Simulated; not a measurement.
Values are calculated unless marked as measured or tabulated.
Th XXXII, 59 electrons, occupied as [Kr] 4d10 4f13.

Level of theory: Dirac Kohn-Sham, PBE, spin-unpolarised, spherical densities, point nucleus; open shells are shared between the two j in proportion to 2j + 1 (a radial shooting solver on a logarithmic mesh with Libxc functionals).

Energy parts (hartree):
total: -26084.8498
kinetic: 31704.8857
electron-nucleus: -65024.9252
Hartree: 7659.3836
exchange-correlation: -424.1940

Orbitals (lengths in bohr, moments of r in powers of bohr; <r^-3> diverges for s and p1/2):
orbital     occ.  eigenvalue (hartree)      <r>  <r^-3>      <r^2>
1s1/2          2             -4070.596  0.01408       -  0.0002780
2s1/2          2             -781.7188  0.05839       -   0.004109
2p1/2          2             -754.4593  0.04743       -   0.002846
2p3/2          4             -628.0927  0.05738   32660   0.004012
3s1/2          2             -220.5684   0.1517       -    0.02650
3p1/2          2             -208.2403   0.1427       -    0.02386
3p3/2          4             -179.1818   0.1606    8058    0.02997
3d3/2          4             -159.6233   0.1386    1432    0.02252
3d5/2          6             -153.6471   0.1439    1116    0.02415
4s1/2          2             -79.01056   0.3273       -     0.1210
4p1/2          2             -73.47710   0.3255       -     0.1205
4p3/2          4             -65.73147   0.3590    2183     0.1461
4d3/2          4             -56.89234   0.3539   366.7     0.1438
4d5/2          6             -55.42246   0.3636   279.7     0.1515
4f5/2    5.57143             -43.87542   0.3466   70.29     0.1389
4f7/2    7.42857             -43.48062   0.3510   66.19     0.1423
5s1/2          0             -38.56492   0.6250       -     0.4351
5p1/2          0             -36.19127   0.6373       -     0.4540
5p3/2          0             -33.66646   0.6848   735.4     0.5238

The highest occupied level is 4f7/2 at -1183.2 eV. For comparison, the ionisation energy in NIST's Atomic Spectra Database is 1160 eV (theoretical). In exact Kohn-Sham theory the highest level is minus the ionisation energy, but local and semilocal functionals leave it too shallow, through self-interaction and a potential that decays too fast; potentials with the right tail come closer. Summed over all electrons, <r^2> = 4.869 bohr^2, which gives a Langevin (diamagnetic) susceptibility term of -3.86 x 10^-6 cm^3/mol. The density falls to 0.001 e/bohr^3 at r = 1.14 bohr.

Beside tabulated values, note that spin-unpolarised runs miss the spin-polarisation part of the exchange energy of open shells.

Time and hardware: the run behind this took 0.13 s of wall time on one thread (processor not recorded).
